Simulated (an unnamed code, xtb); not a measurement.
## Two isomers of C3H5FSi

We compare X, `C#C[C@@H](F)[SiH3]`, a singlet, with Y, `FCC#C[SiH3]`, a singlet. Both are isolated molecules in the gas phase, relaxed with B3LYP/def2-SVP.

Task: Estimate which is lower in electronic energy at CCSD(T)/def2-SVP + ΔMP2/def2-TZVPP, and by roughly how much.

Result: The CCSD(T)/def2-SVP + ΔMP2/def2-TZVPP calculation puts structure Y lower, by 13.7 kcal/mol.

The same difference at several levels:

```json
{"level": "GFN2-xTB", "geometry": "GFN2-xTB", "E(Y) − E(X) (kcal/mol)": "−8.0", "departure from the last row (kcal/mol)": "+5.7", "job, with rough time for the two": "optimisation"}
{"level": "HF/STO-3G", "geometry": "GFN2-xTB", "E(Y) − E(X) (kcal/mol)": "−14.8", "departure from the last row (kcal/mol)": "−1.1", "job, with rough time for the two": "single point, 2.3 s"}
{"level": "r2SCAN-D4/def2-SVP", "geometry": "GFN2-xTB", "E(Y) − E(X) (kcal/mol)": "−13.4", "departure from the last row (kcal/mol)": "+0.3", "job, with rough time for the two": "single point, 9.7 s"}
{"level": "B3LYP/def2-SVP", "geometry": "B3LYP/def2-SVP", "E(Y) − E(X) (kcal/mol)": "−13.3", "departure from the last row (kcal/mol)": "+0.4", "job, with rough time for the two": "optimisation, 2.4 min"}
{"level": "HF/def2-SVP", "geometry": "B3LYP/def2-SVP", "E(Y) − E(X) (kcal/mol)": "−16.0", "departure from the last row (kcal/mol)": "−2.4", "job, with rough time for the two": "part of the CCSD(T) run"}
{"level": "MP2/def2-SVP", "geometry": "B3LYP/def2-SVP", "E(Y) − E(X) (kcal/mol)": "−14.0", "departure from the last row (kcal/mol)": "−0.4", "job, with rough time for the two": "part of the CCSD(T) run"}
{"level": "CCSD(T)/def2-SVP", "geometry": "B3LYP/def2-SVP", "E(Y) − E(X) (kcal/mol)": "−13.6", "departure from the last row (kcal/mol)": "+0.1", "job, with rough time for the two": "single point"}
{"level": "CCSD(T)/def2-SVP + ΔMP2/def2-TZVPP", "geometry": "B3LYP/def2-SVP", "E(Y) − E(X) (kcal/mol)": "−13.7", "departure from the last row (kcal/mol)": "", "job, with rough time for the two": "single point, 70 s"}
```

As drawn, both hold the same kinds of bond in the same numbers.

The levels shown agree on the order. The largest departure from CCSD(T)/def2-SVP + ΔMP2/def2-TZVPP is that of GFN2-xTB, 5.7 kcal/mol. A small imaginary or near-zero mode remains, so no thermal terms are given. The last row adds to CCSD(T) the change of the MP2 difference between the two basis sets, here −0.1 kcal/mol.

The correlated steps freeze 9 core orbitals. Run with the unnamed code, xtb 6.7.1; the last row on 2 threads of Intel(R) Xeon(R) Processor @ 2.50GHz (Skylake/Cascade Lake) on a shared host.
